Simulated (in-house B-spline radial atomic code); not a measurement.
A calculation on Ac III (Ac2+): its settings, and results tabulated from the run. Level of theory: Dirac-Hartree-Fock, average of configuration, Fermi nucleus of rms radius 5.66974 fm, inside a hard spherical wall at 3.42 bohr; calculated with a radial B-spline atomic code at the basis-set limit.

Command:
```bash
python run_scf.py task.json out
```
Settings (nuclear radius in fm, mass in u):
```
Z                89
configuration    [Kr] 4d10 4f14 5s2 5p5 5d10 5f1 6s2 6p6 7s1
hamiltonian      dirac
method           hf
spin_polarised   False
nucleus          fermi
rms_radius       5.66974
atomic_mass      227.02775
speed_of_light   137.035999084
wall_radius      3.42
```

Output (hartree, bohr):
```
 radial grid: 60 intervals, B-splines of order 8, outer radius 3.42 bohr

 iter        energy (Eh)    residual
    1      -25751.365750    1.46e+00
    2      -25752.998626    9.18e-02
    3      -25753.073583    3.50e-02
    4      -25753.082478    1.53e-02
    5      -25753.083747    2.88e-03
    6      -25753.083855    4.17e-04
    7      -25753.083857    5.15e-05
    8      -25753.083857    1.59e-05
    9      -25753.083857    8.91e-07
   10      -25753.083857    1.29e-07

 total energy                    -25753.08386
 kinetic                           30971.7713
 electron-nucleus                 -65932.2587
 electron-electron                  9207.4035

 first-order corrections (not in the total)
   Gaunt                            37.2214
   retardation                      -3.9341
   frequency dependence             -0.8505
   self-energy                      29.4031
   Uehling                          -6.9793
   Wichmann-Kroll                    0.3572

 orbital      occ     eigenvalue          <r>       <r^2>       <1/r>       r_max    small
 1s1/2      2.000     -3951.6807    0.0143322 0.000287321      115.58    0.008619  1.18e-01
 2s1/2      2.000      -735.8363    0.0594287   0.0042536     29.0306     0.05102  2.76e-02
 2p1/2      2.000      -707.7224    0.0483946   0.0029588     28.9403     0.03678  2.77e-02
 2p3/2      4.000      -588.1387    0.0581754  0.00412497     21.9196     0.04529  2.37e-02
 3s1/2      2.000      -186.7794     0.154434   0.0274527      10.609      0.1437  9.45e-03
 3p1/2      2.000      -174.0627     0.145527   0.0248064     10.5037      0.1334  9.39e-03
 3p3/2      4.000      -146.4566     0.163115   0.0309452       8.661      0.1503  8.24e-03
 3d3/2      4.000      -126.2367     0.141176    0.023398      8.5439      0.1161  8.10e-03
 3d5/2      6.000      -120.5874     0.146424    0.025043     8.15871      0.1207  7.80e-03
 4s1/2      2.000       -48.3578     0.337271    0.128465     4.52401      0.3208  3.35e-03
 4p1/2      2.000       -42.6458     0.336854    0.129189     4.40875      0.3176  3.25e-03
 4p3/2      4.000       -35.4829     0.371229    0.156601     3.79708      0.3501  2.84e-03
 4d3/2      4.000       -26.3034     0.369654    0.157489     3.61149       0.339  2.63e-03
 4d5/2      6.000       -24.9651     0.380354    0.166499     3.47724      0.3487  2.52e-03
 4f5/2      6.000       -12.8807     0.374863    0.165053      3.1833      0.3006  2.16e-03
 4f7/2      8.000       -12.5479     0.380283     0.16971     3.13286       0.305  2.11e-03
 5s1/2      2.000       -11.0807     0.716399    0.573124     1.96155      0.6758  1.01e-03
 5p1/2      1.667        -8.9023     0.754832    0.641057     1.84124         0.7  9.14e-04
 5p3/2      3.333        -7.2937     0.831972    0.779188     1.62174      0.7685  7.81e-04
 5d3/2      4.000        -3.8633     0.941339     1.00701     1.40085      0.8399  6.05e-04
 5d5/2      6.000        -3.6210     0.970049     1.06909     1.35168      0.8642  5.72e-04
 5f5/2      0.429        -0.4478      1.45237     2.42061    0.871638       1.186  2.53e-04
 5f7/2      0.571        -0.4293      1.46998     2.47473    0.858719       1.206  2.46e-04
 6s1/2      2.000        -2.1544       1.5849     2.77491      0.8237       1.472  2.37e-04
 6p1/2      2.000        -1.4114      1.70278     3.19731    0.766538       1.606  2.17e-04
 6p3/2      4.000        -1.1046      1.82457     3.64758    0.702293        1.77  1.94e-04
 7s1/2      1.000         0.4229      2.14417     5.13354    0.654589       2.535  2.32e-04
```

Cost of the run: 1.1 s on 1 thread of Arm Neoverse V2, with other jobs on the host.

For the Dirac Hamiltonian the kinetic term is c α·p + (β - 1)c².
